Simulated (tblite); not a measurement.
C7H7, charge +1, singlet, geometry from GFN2-xTB (a state made from the parent by changing its charge); IPEA1-xTB (tblite).

tblite was given this input:
```
$ tblite run mol.xyz --method ipea1 --charge 1 --spin 0 --json tblite.json --no-restart

# file mol.xyz
14

C      2.30568446    -0.18865821     0.13656519
C      0.81824653    -0.06151433     0.05191609
C      0.21688631     1.18866724    -0.00318613
C     -1.18860959     1.34119294    -0.08926102
C     -1.73139022     0.13989875    -0.10564639
C     -1.38516625    -1.13397187    -0.06419041
C      0.02335585    -1.20311481     0.02106662
H      2.69063443    -0.63797570    -0.77785743
H      2.77990310     0.77774649     0.27219905
H      2.58491984    -0.83776798     0.96362105
H      0.79345558     2.10312363     0.01662329
H     -1.65430724     2.30984961    -0.13117355
H     -2.00156267    -2.01517283    -0.08769711
H      0.45291422    -2.19480151     0.06070089
```

The log (banner, timings and long lists left out):

```
xTB calculator
 | screened Coulomb repulsion
 | Coulomb electrostatics
 |  * isotropic Klopman-Ohno-Mataga-Nishimoto electrostatics
 |  * onsite third-order electrostatics
 | DFT-D3(BJ) dispersion correction

halogen bonding energy    0.0000000000000E+00 Eh
repulsion energy          5.0105581484176E-01 Eh
dispersion energy        -5.8461140175061E-03 Eh
number of electrons       3.4000000000000E+01 e
integral cutoff           4.0000000000000E+01 bohr

------------------------------------------------------------
  cycle        total energy    energy error   density error
------------------------------------------------------------
      1     -20.13983814485  -2.0635048E+01   5.6262481E-01
      2     -20.10136233058   3.8475814E-02   3.3538721E-01
      3     -19.51849835003   5.8286398E-01   2.9415015E-01
      4     -20.20885263022  -6.9035428E-01   5.3460911E-02
      5     -20.22983584284  -2.0983213E-02   2.4270084E-02
      6     -20.23366845498  -3.8326121E-03   8.8289368E-03
      7     -20.23415207739  -4.8362241E-04   1.9204983E-03
      8     -20.23417093472  -1.8857326E-05   1.0002517E-03
      9     -20.23415323253   1.7702189E-05   1.5699787E-03
     10     -20.23417205841  -1.8825881E-05   3.9717437E-04
     11     -20.23417296989  -9.1148370E-07   2.1800252E-04
     12     -20.23417335372  -3.8382953E-07   3.5196294E-05
     13     -20.23417336289  -9.1682466E-09   1.2664795E-05
------------------------------------------------------------

electronic energy        -2.0729383063715E+01 Eh
total energy             -2.0234173362890E+01 Eh

Post processing:
 | Mayer-Wiberg bond orders

[Info] JSON dump of results written to 'tblite.json'
```
